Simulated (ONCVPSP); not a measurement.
Hardness and transferability of assorted potentials

Generated with ld1.x 7.5 (TM, RRKJ, ultrasoft, PAW), atompaw 4.2 or ONCVPSP 4.0.1. The cutoff is in Ry: for ld1.x and atompaw files where the sum of valence levels is converged to 10 mRy in a Bessel basis, for ONCV files where the hardest occupied wave has 1 mHa per electron of residual kinetic energy. The error is the largest all-electron minus pseudo excitation energy over each file’s own four to seven test configurations (ionisations up to +4, promotions, holes and added fractions of an electron), all of which were solved. The labels leave out finer settings (local radius, basis sizes, second energies), which also bear on the numbers. Spin-polarised tests are not counted. The rows are a selection from randomly drawn settings: files with unsolved tests, undetermined cutoffs or missed reference levels are left out.

A true bound ghost makes a file unfit for plane-wave use even where its test errors are small: the radial tests pick states by their node count and pass the ghost by.

| element | potential | cutoff (Ry) | largest error (meV) | bound ghosts |
| --- | --- | --- | --- | --- |
| Ti | ONCV, PBE, scalar-relativistic, rc 1.55/1.50/2.60 (spd), local smoothed, core correction no, reference 3s2 3p6 3d2 4s2, qcut 8/11.2/5, projectors 2/1/2 | 43 | +416 | none |
| Fe | ONCV, PW91, fully relativistic, rc 2.10/2.00/1.10/2.10 (spdf), local smoothed, core correction yes, reference 3d6 4s2, qcut 3.1/3.8/14.5/4.6, projectors 2/2/2/2 | 164 | -29 | p3/2, p1/2 |
| Mo | ONCV, PBE, scalar-relativistic, rc 3.00/3.10/1.75 (spd), local smoothed, core correction yes, reference 4d5 5s1, qcut 2.5/2.5/5.3, projectors 2/2/3 | 41 | -343 | none |
| Ru | ONCV, PBE, scalar-relativistic, rc 1.75/1.15/1.65/1.65 (spdf), local smoothed, core correction yes, reference 4s2 4p6 4d7 5s1, qcut 7.3/6.2/10/5.8, projectors 2/1/2/2 | 322 | -2.2 | f |
| In | ONCV, BLYP, scalar-relativistic, rc 1.40/0.95/1.55 (spd), local smoothed, core correction yes, reference 4s2 4p6 4d10 5s2, qcut 11/7.7/9.1, projectors 2/2/2 | 292 | -11 | none |
| Lr | ONCV, LDA (Perdew-Wang 92), fully relativistic, rc 1.75/1.90/2.25/0.90 (spdf), local smoothed, core correction yes, reference 5f13 6s2 6p6 6d1 7s2 7p1, qcut 6/5.6/4.2/13.8, projectors 2/3/2/3 | 185 | -53 | s, p3/2, d5/2, p1/2, d3/2 |

Problem. Fill in the row for Se: ONCV, revPBE, fully relativistic, rc 1.60/1.90/1.80 (spd), local smoothed, core correction yes, reference 4s2 4p4, qcut 4.4/4.4/5.4, projectors 1/1/1.

Solution. cutoff 24 Ry, largest error -262 meV, bound ghosts: none.

Cost: 7 timed runs behind this took 4 to 13 s of wall time each (median 5.4 s), on one thread (processor not recorded).
